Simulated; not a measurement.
I4+, configuration [Kr] 4d10 5s2 5p1.

Calculated with a radial shooting solver on a logarithmic mesh with Libxc functionals: Dirac Kohn-Sham, LDA (Slater exchange, Perdew-Wang correlation), spin-unpolarised, spherical densities, finite nucleus; open shells fill j = l - 1/2 first; Fermi nuclear charge, rms radius 4.75 fm.

Energy parts (hartree):
total: -7109.33470
kinetic: 7533.40436
electron-nucleus: -17202.50057
Hartree: 2734.08760
exchange-correlation: -174.32609

Orbitals (lengths in bohr, moments of r in powers of bohr):
| orbital | occ. | eigenvalue (hartree) | <1/r> |
|---|---|---|---|
| 1s1/2 | 2 | -1211.538 | 56.78 |
| 2s1/2 | 2 | -188.5820 | 13.25 |
| 2p1/2 | 2 | -177.1408 | 13.24 |
| 2p3/2 | 4 | -166.1769 | 12.21 |
| 3s1/2 | 2 | -39.37781 | 4.723 |
| 3p1/2 | 2 | -34.63634 | 4.637 |
| 3p3/2 | 4 | -32.57361 | 4.383 |
| 3d3/2 | 4 | -24.18338 | 4.240 |
| 3d5/2 | 6 | -23.74909 | 4.174 |
| 4s1/2 | 2 | -8.26758 | 1.907 |
| 4p1/2 | 2 | -6.60921 | 1.797 |
| 4p3/2 | 4 | -6.20208 | 1.714 |
| 4d3/2 | 4 | -3.52657 | 1.466 |
| 4d5/2 | 6 | -3.46225 | 1.445 |
| 5s1/2 | 2 | -2.12504 | 0.7385 |
| 5p1/2 | 1 | -1.69433 | 0.6576 |
| 5p3/2 | 0 | -1.63356 | 0.6347 |

The highest occupied level is 5p1/2 at -46.105 eV. For comparison, the ionisation energy in NIST's Atomic Spectra Database is 51.52 eV (measured). In exact Kohn-Sham theory the highest level is minus the ionisation energy, but local and semilocal functionals leave it too shallow, through self-interaction and a potential that decays too fast; potentials with the right tail come closer. Summed over all electrons, <r^2> = 28.76 bohr^2, which gives a Langevin (diamagnetic) susceptibility term of -22.8 x 10^-6 cm^3/mol.

Beside tabulated values, note that spin-unpolarised runs miss the spin-polarisation part of the exchange energy of open shells.

Time and hardware: the calculation behind this took 0.09 s of wall time on one thread (processor not recorded).
